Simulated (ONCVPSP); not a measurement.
## Cutoff test, Se, ONCV

| Property | Result |
| --- | --- |
| Element | selenium (Se) |
| Generator | ONCVPSP 4.0.1 |
| Type | optimised norm-conserving Vanderbilt (ONCV) |
| Functional | PBE |
| Relativity | scalar-relativistic |
| Frozen core | [Ar] |
| Valence charge | 16 |
| Reference configuration | 3d10 4s2 4p4 |
| Partial waves | 4s: rc 1.50 bohr, ncon 5, nbas 8, qcut 4 1/bohr, 3 projectors, debl 3 Ha; 4p: rc 1.40 bohr, ncon 4, nbas 7, qcut 5.2 1/bohr, 2 projectors, debl 2.7 Ha; 3d: rc 1.20 bohr, ncon 4, nbas 9, qcut 14.7 1/bohr, 2 projectors, debl 1.2 Ha |
| Local potential | polynomial inside 1.10 bohr (lpopt 5, dvloc0 0 Ha) |
| Core correction | Teter function, fcfact 2.5, rcfact 1.35 |

In the d channel the program set the typed energies aside and used -1.952, 0.250 Ha.

Q: For each optimised wave give the share of its norm inside rc, the residual kinetic energy above qcut (Ha) and the cutoffs (Ha) for errors of 10, 1, 0.1 and 0.01 mHa per electron.

A:

| wave | norm inside rc | residual KE | 10 mHa | 1 mHa | 0.1 mHa | 0.01 mHa |
| --- | --- | --- | --- | --- | --- | --- |
| 4s | 0.358 | 9.0e-03 | 7.8 | 19.9 | 44.1 | 53.3 |
| s projector 2 | 0.089 | 3.2e-02 | 16.8 | 80.6 | 99.0 | 109.7 |
| s projector 3 | 0.062 | 2.3e-01 | 18.5 | 77.7 | 127.8 | 141.6 |
| 4p | 0.148 | 6.0e-04 | 3.0 | 10.6 | 66.5 | 81.6 |
| p projector 2 | 0.092 | 2.4e-02 | 28.4 | 93.6 | 108.4 | 145.2 |
| 3d | 0.944 | 4.0e-07 | 71.4 | 82.6 | 91.6 | 98.7 |
| d projector 2 | 0.019 | 1.3e-07 | 53.6 | 70.4 | 83.4 | 93.3 |

The occupied waves need 83 Ha and 92 Ha for 1 and 0.1 mHa. Note: ghosts flagged at negative energy: s at -176.5 eV; GHOST(+) flagged for s at 336.4 eV. A true bound ghost makes a file unfit for plane-wave use.

The ONCVPSP run behind this took 4.2 s of wall time on one thread (processor not recorded).
